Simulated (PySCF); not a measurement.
**Input and output**

[Pm(mal)]2+ (singlet in the valence; each metal's 4f electrons, 4 of them, lie in its core potential, out of spins and levels). PySCF 2.14.0, RKS TPSSh, Pm lcecp-1-SVP with ECP50, O def2-SVP, C def2-SVP, H def2-SVP; non-relativistic Hamiltonian with scalar-relativistic core potentials where named; density fitting; no spin-orbit coupling. Purpose: level TPSSh.

```python
mol = gto.M(atom='''
Pm    -0.00000     0.00000    -0.59810
O      1.30525    -0.00000     1.05431
O     -1.30525     0.00000     1.05431
C      1.21808    -0.00000     2.35227
C     -1.21808     0.00000     2.35227
C      0.00000     0.00000     3.02757
H      2.17478    -0.00000     2.89718
H     -2.17478     0.00000     2.89718
H     -0.00000    -0.00000     4.12001''',
    basis={'Pm': 'lcecp-1-SVP', 'O': 'def2-SVP', 'C': 'def2-SVP', 'H': 'def2-SVP'},
    ecp={'Pm': 'lcecp-1-SVP'},
    charge=2, spin=0)
mf = dft.RKS(mol, xc='TPSSH')
mf.grids.atom_grid = (75, 302)  # f atoms: unpruned, at least (60, 302)
mf = mf.density_fit()  # fitting sets: Pm AutoAux, O def2-universal-JKFIT, C def2-universal-JKFIT, H def2-universal-JKFIT
mf.conv_tol = 1e-08; mf.max_cycle = 55
mf.kernel(dm0)  # dm0: converged density of the relaxed state
mf.nuc_grad_method().kernel()
```

Run from Python with OMP_NUM_THREADS=2; the lines above give its settings. Where DIIS fails, smearing, a level shift and second-order steps follow.
It took 12 s on 2 threads of Intel(R) Xeon(R) Platinum 8488C (Sapphire Rapids), on a shared host, from an already converged density.

**Question.** Where do the frontier levels lie, over both spins?

**Answer.** HOMO -16.16 eV, LUMO -12.65 eV. The 4f levels lie in the core potential and are missing.

**Question.** What are the Mulliken charges and spins?

**Answer.** 
```json
{"atom": "Pm1", "charge (e)": "1.841", "spin (e)": "0.000"}
{"atom": "O2", "charge (e)": "-0.412", "spin (e)": "0.000"}
{"atom": "O3", "charge (e)": "-0.412", "spin (e)": "0.000"}
{"atom": "C4", "charge (e)": "0.322", "spin (e)": "0.000"}
{"atom": "C5", "charge (e)": "0.322", "spin (e)": "0.000"}
{"atom": "C6", "charge (e)": "-0.114", "spin (e)": "0.000"}
{"atom": "H7", "charge (e)": "0.155", "spin (e)": "0.000"}
{"atom": "H8", "charge (e)": "0.155", "spin (e)": "0.000"}
{"atom": "H9", "charge (e)": "0.143", "spin (e)": "0.000"}
```
The spin of the 4f electrons in the core isn't counted.

**Question.** What forces act on the atoms (eV/Å)?

**Answer.** 
```
Pm   0.00  0.00 -0.42
O    0.14  0.00 -0.34
O   -0.14  0.00 -0.34
C    0.25  0.00  0.49
C   -0.25  0.00  0.49
C    0.00  0.00  0.18
H   -0.03  0.00 -0.03
H    0.03  0.00 -0.03
H    0.00  0.00 -0.01
```
Forces carry noise of the integration grid, about 0.01 to 0.03 eV/Å.

The geometry was relaxed with PBE0 (Pm lcecp-1-SVP with ECP50, O def2-SVP, C def2-SVP, H def2-SVP).

An lcecp potential fixes the number of 4f electrons, so in runs with it no electron can move into or out of that shell.
